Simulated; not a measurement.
Results of a calculation; reference values are marked as such.
Rn LXII, configuration [Ar] 3d7 (the NIST ground configuration).

Level of theory: Dirac Kohn-Sham, PBE, spin-unpolarised, spherical densities, point nucleus; open shells are shared between the two j in proportion to 2j + 1 (a radial shooting solver on a logarithmic mesh with Libxc functionals).

Energy parts (eV):
part                       energy
total                  -547511.20
kinetic                 664067.81
electron-nucleus      -1281649.65
Hartree                  77402.67
exchange-correlation     -7332.04

Orbitals (lengths in bohr, moments of r in powers of bohr):
orbital  occ.  eigenvalue (eV)      <r^2>
1s1/2       2        -102583.4  0.0003147
2s1/2       2        -21935.54   0.004652
2p1/2       2        -21281.23   0.003246
2p3/2       4        -18505.68   0.004397
3s1/2       2        -8084.543    0.02836
3p1/2       2        -7808.832    0.02543
3p3/2       4        -7128.189    0.03069
3d3/2     2.8        -6715.926    0.02275
3d5/2     4.2        -6568.473    0.02413

The highest occupied level is 3d5/2 at -6568.5 eV. The density falls to 0.001 e/bohr^3 at r = 0.53 bohr. Summed over all electrons, <r^2> = 0.4294 bohr^2, which gives a Langevin (diamagnetic) susceptibility term of -0.34 x 10^-6 cm^3/mol. For comparison, the ionisation energy in NIST's Atomic Spectra Database is 6646 eV (theoretical). In exact Kohn-Sham theory the highest level is minus the ionisation energy, but local and semilocal functionals leave it too shallow, through self-interaction and a potential that decays too fast; potentials with the right tail come closer.

Beside tabulated values, note that spin-unpolarised runs miss the spin-polarisation part of the exchange energy of open shells.

The run behind this took 0.1 s of wall time on one thread (processor not recorded).
